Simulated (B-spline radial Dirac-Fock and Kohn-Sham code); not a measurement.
**5p3/2 photoionisation of Pa³⁺ near threshold**

System: protactinium as Pa³⁺, configuration 1s2 2s2 2p6 3s2 3p6 3d10 4s2 4p6 4d10 4f14 5s2 5p6 5d10 5f2 6s2 6p6. The computed 5p3/2 threshold is 227.0 eV; without correlation, outer thresholds are uncertain by 1 to 2 eV. With an open shell the threshold is an average over the terms of the final ion.

Input of the calculation (task.json; shells as n, l, electrons):

```json
{"items": [{
  "Z": 91,
  "q": 3,
  "cfg": [[1, 0, 2], [2, 0, 2], [2, 1, 6], [3, 0, 2], [3, 1, 6], [3, 2, 10], [4, 0, 2], [4, 1, 6], [4, 2, 10], [4, 3, 14], [5, 0, 2], [5, 1, 6], [5, 2, 10], [5, 3, 2], [6, 0, 2], [6, 1, 6]],
  "A": 231,
  "rrms": 5.6995,
  "do": ["binding", "quiet", "photo", "scan"],
  "hv": [40.81, 80, 400, 413.0, 1000, 1070.0, 2160.0, 6140.0, 13000.0, 17479.3, 30000, 41000.0, 100000, 120000.0, 134000.0, 200000]
}]}
```

Run with: `python xray_run.py task.json out`

Model: a relativistic central-field model (Hartree-Slater potential of the initial state, Latter tail, multipole expansion of the photon field, Dirac-Fock thresholds). Program: a B-spline atomic structure program. Interchannel coupling and autoionising resonances are not included, so magnitudes near threshold are approximate.

```
kinetic energy (eV)  σ (Mb)      β
                1.5   0.337  -0.41
                2.3   0.335  -0.42
                3.7   0.331  -0.43
                5.7   0.326  -0.45
                9.0   0.318  -0.47
               14.0   0.306  -0.51
               21.9   0.290  -0.54
               34.2   0.268  -0.57
               53.5   0.242  -0.56
               83.7   0.214  -0.45
              130.9   0.184  -0.24
              204.6   0.150   0.06
              319.9   0.116   0.42
```

The cross section shows no minimum in this range. It is largest at the lowest energy, 0.337 Mb. β ranges from -0.57 (at 42.8 eV) to 0.60.
